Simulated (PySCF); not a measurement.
GaH₅O₂S, neutral, multiplicity 1. Atoms are numbered in the order given.

```xyz
9

Ga     0.7041     0.1965    -0.2252
H      1.8526    -0.7985    -0.5576
O      0.6056     1.2656     1.2305
H      1.2988     1.1189     1.8858
O     -0.4118     0.8168    -1.5157
H     -0.7269     1.7081    -1.3145
S     -1.3928    -1.4723     0.5195
H     -1.6623    -0.5164     1.4398
H     -1.8543    -0.7059    -0.5028
```

Geometry: B3LYP-D3(BJ)/def2-SVP. The structure was generated by enumeration; whether it is a known compound was not checked. Other conformers were not sampled.

Level of theory: PBE/pcSseg-1 (PySCF).

GIAO shieldings, no solvent; atoms listed in one row are averaged. δ = σ(ref) − σ: ¹H against TMS (σ = 31.49 ppm); ¹⁷O against H2O (σ = 334.3 ppm); ³³S against H2S (σ = 706.5 ppm), references at their B3LYP-D3(BJ)/def2-TZVP geometries, non-relativistic.

```csv
nucleus,atoms,count,δ (ppm)
¹H,H2,1,5.77
¹H,H9,1,4.04
¹H,H8,1,2.51
¹H,H4,1,2.25
¹H,H6,1,2.11
¹⁷O,O3,1,86.0
¹⁷O,O5,1,84.4
³³S,S7,1,111.5
```
